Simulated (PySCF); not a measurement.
## Removing the step error of a finite difference

System: C3H8OSi (SMILES C=C[SiH2]OC), singlet, at a GFN2-xTB geometry. Level: PySCF with PBE/6-31G, polarisability. Sums are taken with unrounded values, so a last digit can differ.

Second differences of the energy in a field along z gave a polarisability along z of 43.775 bohr³ at step 0.005 and 43.977 bohr³ at step 0.05 (atomic units).

### Question
Extrapolate to zero step.

### Answer
The leading error of a symmetric difference goes as h², so A(h) = A0 + c h². Then c = (43.977 - (43.775))/(0.05² - 0.005²) = 81.8 (atomic units) and A0 = 43.775 - c × 0.005² = 43.773 bohr³. The analytic value from the same program and level is 43.773 bohr³: the smaller step missed it by 0.002, the extrapolation by 0.000.
